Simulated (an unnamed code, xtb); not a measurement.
**C2H8GeSSi: 4 structures ranked**

4 gas-phase structures of C2H8GeSSi, from a drawn sample of its isomers (lower ones may exist). Each was relaxed with GFN2-xTB; where two conformers were screened, the lower at r2SCAN-D4/def2-SVP is listed:

A. `C=[CH][GeH2][SiH2]S`, a singlet
B. `C=C[Si@@H](S)[GeH3]`, a singlet
C. `C=C[SiH2][GeH2][SH]`, a singlet
D. `C=[CH][Ge@@H]([SiH3])[SH]`, a singlet

Q: Make a reasoned guess at their ranking by r2SCAN-D4/def2-SVP single-point energy.

A: Calculated order at r2SCAN-D4/def2-SVP: B (0.0), C (3.8), D (4.5), A (5.0) kcal/mol. Less than 1 kcal/mol parts C and D; D and A, so the order within those pairs means little.

Energies above the lowest of each column, in kcal/mol; the last columns are at B3LYP/def2-SVP geometries:

```json
{"structure": "B", "GFN2-xTB": "6.6", "HF/STO-3G": "0.0", "r2SCAN-D4/def2-SVP": "0.0", "B3LYP/def2-SVP": "0.0", "CCSD(T)/def2-SVP + ΔMP2/def2-TZVPP": "0.0"}
{"structure": "C", "GFN2-xTB": "0.9", "HF/STO-3G": "2.4", "r2SCAN-D4/def2-SVP": "3.8", "B3LYP/def2-SVP": "3.1", "CCSD(T)/def2-SVP + ΔMP2/def2-TZVPP": "4.0"}
{"structure": "D", "GFN2-xTB": "0.0", "HF/STO-3G": "3.3", "r2SCAN-D4/def2-SVP": "4.5", "B3LYP/def2-SVP": "4.3", "CCSD(T)/def2-SVP + ΔMP2/def2-TZVPP": "4.3"}
{"structure": "A", "GFN2-xTB": "5.5", "HF/STO-3G": "4.4", "r2SCAN-D4/def2-SVP": "5.0", "B3LYP/def2-SVP": "4.2", "CCSD(T)/def2-SVP + ΔMP2/def2-TZVPP": "4.3"}
```

CCSD(T)/def2-SVP + ΔMP2/def2-TZVPP puts B lowest; GFN2-xTB picks D. CCSD(T)/def2-SVP + ΔMP2/def2-TZVPP orders those it was run on as B (0.0), C (4.0), A (4.3), D (4.3) kcal/mol. Less than 1 kcal/mol parts C and A; A and D, so the order within those pairs means little. Flexible structures stand in one conformer each, not always the lowest. ΔMP2 is the change of the MP2 energy from the smaller to the larger basis.

Over these structures GFN2-xTB departs from r2SCAN-D4/def2-SVP by 3.6 kcal/mol on average once a common shift is removed. The r2SCAN-D4/def2-SVP energy: about 1.5 s on a shared host (unnamed code).

Hardware used for the timed run behind this: 2 threads of Intel Xeon 6975P-C (Granite Rapids). The machine was shared, and the unnamed code was a development build.
